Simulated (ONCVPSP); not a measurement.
**Building the ONCV potential for ytterbium (PBEsol, scalar-relativistic).**

```json
{
 "Element": "Yb",
 "Generator": "ONCVPSP 4.0.1",
 "Type": "optimised norm-conserving Vanderbilt (ONCV)",
 "Functional": "PBEsol",
 "Relativity": "scalar-relativistic",
 "Frozen core": "[Kr] 4d10",
 "Valence charge": "24",
 "Reference configuration": "4f14 5s2 5p6 6s2",
 "Partial waves": "5s+6s: rc 2.40 bohr, ncon 5, nbas 9, qcut 6.3 1/bohr, 2 projectors; 5p: rc 1.75 bohr, ncon 4, nbas 8, qcut 7.2 1/bohr, 1 projector; d scattering state at 0.2 Ha: rc 1.90 bohr, ncon 5, nbas 9, qcut 4.4 1/bohr, 2 projectors, debl 2.7 Ha; 4f: rc 1.30 bohr, ncon 4, nbas 9, qcut 12.3 1/bohr, local",
 "Local potential": "the f channel",
 "Core correction": "Teter function fitted to the true core (icmod 2), fcfact 0.2"
}
```

Question: Is a potential produced?

Answer: No. ONCVPSP 4.0.1 stopped with "sratom123: lschfb convergence ERROR n,l,iter= 4 3 2": the all-electron bound-state solver failed for one shell.

Timing: the ONCVPSP run behind this lasted 0.05 s of wall time on one thread (processor not recorded).
